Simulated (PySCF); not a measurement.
C3H9AsSi.
Cartesian coordinates in Å at the PBE0-D3(BJ)/def2-SVP level; atoms count from 1:
```
atom  x, y, z in Å
As1    2.390    0.286   -0.721
Si2    0.927   -1.022    0.620
C3    -0.783   -0.272    0.537
C4    -0.988    1.211    0.338
C5    -1.329    0.265   -0.764
H6     2.667    1.272    0.409
H7     3.582   -0.584   -0.339
H8     0.930   -2.402    0.040
H9     1.402   -1.117    2.036
H10   -1.519   -0.760    1.187
H11   -0.108    1.852    0.217
H12   -1.805    1.687    0.886
H13   -0.680    0.247   -1.647
H14   -2.384    0.082   -0.985
```

Jobs on this species (14 atoms, 74 electrons) with PySCF (density fitting). Hardware of each: one thread of an Arm Neoverse V2, shared host. Other jobs ran on the host; a repeat could differ by tens of per cent or more. Peak memory is the resident size of the whole Python process, interpreter and libraries included.

Problem. Rank these jobs by wall time, shortest first.
A. PBE0/cc-pVDZ; shieldings, ring-centre shieldings, charges and field gradients; 132 basis functions
B. PBE0-D3(BJ)/def2-SVP, grid level 1; geometry optimisation from a GFN2-xTB start shaken at random; 137 basis functions
C. PBE0/STO-3G; shieldings, ring-centre shieldings, charges and field gradients; 51 basis functions
D. PBE0/6-31G; shieldings, ring-centre shieldings, charges and field gradients; 85 basis functions
E. PBE0/def2-TZVP; shieldings, ring-centre shieldings, charges and field gradients; 232 basis functions

Solution. C (4.1 s), D (8.0 s), A (13 s), E (28 s), B (75 s).

All jobs:

```csv
level and settings,work,basis functions,SCF cycles,wall time,peak memory
PBE0/STO-3G,"shieldings, ring-centre shieldings, charges and field gradients",51,10,4.1 s,0.39 GiB
PBE0/6-31G,"shieldings, ring-centre shieldings, charges and field gradients",85,11,8.0 s,0.52 GiB
PBE0/6-31G*,"shieldings, ring-centre shieldings, charges and field gradients",110,11,11 s,0.62 GiB
PBE0/def2-SVP,"shieldings, ring-centre shieldings, charges and field gradients",137,11,12 s,0.81 GiB
PBE0/cc-pVDZ,"shieldings, ring-centre shieldings, charges and field gradients",132,11,13 s,0.76 GiB
mPW1PW91/pcSseg-1,"shieldings, ring-centre shieldings",161,11,13 s,0.89 GiB
PBE0/aug-cc-pVDZ,"shieldings, ring-centre shieldings, charges and field gradients",213,11,25 s,0.95 GiB
PBE0/def2-TZVP,"shieldings, ring-centre shieldings, charges and field gradients",232,11,28 s,1.0 GiB
"PBE0-D3(BJ)/def2-SVP, grid level 1",geometry optimisation from a GFN2-xTB start shaken at random,137,58,75 s,0.53 GiB
```

Problem. What do all jobs in the table cost together?

Solution. About 3.2 min; the longest takes about 40 % of that, and about 18 times as long as the shortest.
